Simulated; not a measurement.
Start from `C=C(C)[SiH2]F` and change one atom or group to get `C=C(C)[SiH2][SiH3]`.

PBE0-D4/def2-TZVP geometries, multiplicity 1. Each molecule was computed in one conformer, which needn't be the lowest.

| property | `C=C(C)[SiH2]F` |
| --- | --- |
| HOMO energy (B3LYP/def2-TZVPP) / eV | -7.54 |
| size of the dipole moment (B3LYP/def2-TZVPP) / D | 1.81 |
| LUMO energy (PBE/def2-TZVPP) / eV | -1.37 |
| HOMO–LUMO gap (B3LYP/def2-TZVPP) / eV | 6.95 |
| LUMO energy (PBE0/def2-TZVPP) / eV | -0.37 |
| HOMO–LUMO gap (PBE/def2-TZVPP) / eV | 5.27 |

(1) Give the same properties after the change, and the shifts. (Estimate.)

Answers

(1) The calculation gave: 
```csv
property,`C=C(C)[SiH2][SiH3]`,shift
HOMO energy (B3LYP/def2-TZVPP) / eV,-7.20,0.34
size of the dipole moment (B3LYP/def2-TZVPP) / D,0.83,-0.98
LUMO energy (PBE/def2-TZVPP) / eV,-1.36,0.01
HOMO–LUMO gap (B3LYP/def2-TZVPP) / eV,6.61,-0.34
LUMO energy (PBE0/def2-TZVPP) / eV,-0.40,-0.03
HOMO–LUMO gap (PBE/def2-TZVPP) / eV,4.99,-0.28
```

Dipoles are sizes alone; their direction can turn.

B3LYP here is the variant with VWN-RPA as its local correlation; programs differ in this.

Positive LUMOs are unbound, so they and the gaps depend on the basis.

Wall-clock times of runs on species here (12 to 15 atoms): PBE0-D4/def2-TZVPP single point (2 runs), 2.2 to 4.8 s each; PBE0-D4/def2-TZVP relaxation (2 runs), 22 to 82 s each; PBE0-D4/def2-TZVP vibrational analysis, 4.9 min. They ran on 4 threads of Arm Neoverse V2. The hosts were shared with other jobs. The program was a development build.
